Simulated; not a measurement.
Values are calculated unless marked as measured or tabulated.
Q: These are the eigenvalues of the occupied orbitals of an atom or ion with whole-number occupations (eV). Level of theory: non-relativistic Kohn-Sham, LDA (Slater exchange, Perdew-Wang correlation), spin-unpolarised, spherical densities, point nucleus (a radial shooting solver on a logarithmic mesh with Libxc functionals).

orbital  eigenvalue
1s        -126776.4
2s        -24402.52
2p        -23767.81
3s        -8050.954
3p        -7739.183
3d        -7158.346
4s        -3599.814
4p        -3451.466
4d        -3179.305
4f        -2821.135

Which element is it, and in what charge state? The configuration may be excited.

A: Z = 102, nobelium, charge +51: No51+ in [Kr] 4d10 4f5. The list shows which subshells hold electrons but not how many an open one holds; the 1s level, -4658.9 hartree, gives Z - s = 96.5 by -(Z - s)^2/2, which with screening narrows Z to a few neighbours, and the depths of the outer levels then fix element, charge and occupations together.

Cost: the calculation behind this took 0.08 s of wall time on one thread (processor not recorded).
